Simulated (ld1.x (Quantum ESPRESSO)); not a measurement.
# Pseudopotential generation for rhenium (Re): ultrasoft, PBE, scalar-relativistic.

ld1.x (Quantum ESPRESSO) 7.5 input, shortened:

```
&input
   title='Re', zed=75., rel=1, dft='PBE', iswitch=3,
   config='[Xe] 4f14 5d5.5 6s1.5 6p0'
 /
 &inputp
   pseudotype=3, tm=.true., lloc=-2, rcloc=2.75,
   nlcc=.true., new_core_ps=.true., rcore=0.75
 /
8
6S  1  0   1.50   0.00  2.25  2.85  0.0
6S  1  0   0.00   1.05  2.25  2.85  0.0
6P  2  1   0.00   0.00  3.90  4.30  0.0
6P  2  1   0.00   3.70  3.90  4.30  0.0
5D  3  2   5.50   0.00  1.40  1.55  0.0
5D  3  2   0.00   0.10  1.40  1.55  0.0
4F  4  3  14.00   0.00  0.80  0.90  0.0
4F  4  3   0.00   2.05  0.80  0.90  0.0
 &test
   configts(1)='4f14 5d5.5 6s1.5 6p0'
 /
```

All-electron outer shells of the reference configuration (PBE, scalar-relativistic, ld1.x):

```json
{"shell": "5s", "level (eV)": "-84.13", "outermost node (bohr)": "0.52", "outermost maximum (bohr)": "0.93"}
{"shell": "5p", "level (eV)": "-45.96", "outermost node (bohr)": "0.56", "outermost maximum (bohr)": "1.06"}
{"shell": "4f", "level (eV)": "-41.15", "outermost node (bohr)": "–", "outermost maximum (bohr)": "0.41"}
{"shell": "6s", "level (eV)": "-5.61", "outermost node (bohr)": "1.24", "outermost maximum (bohr)": "2.57"}
{"shell": "5d", "level (eV)": "-4.65", "outermost node (bohr)": "0.62", "outermost maximum (bohr)": "1.43"}
{"shell": "6p", "level (eV)": "-1.18", "outermost node (bohr)": "1.49", "outermost maximum (bohr)": "3.74"}
```

Does this generation succeed?

No. ld1.x (Quantum ESPRESSO) 7.5 stopped with "chargeps: negative rho": the pseudo-density turned negative during the self-consistent test, most likely because a state had been found with a wrong node count and its wave set to zero before. Before that it printed "Warning: n=4, l=3 expected 0 nodes, found 1".

Time and hardware: the run behind this lasted 0.99 s of wall time on one thread (processor not recorded).
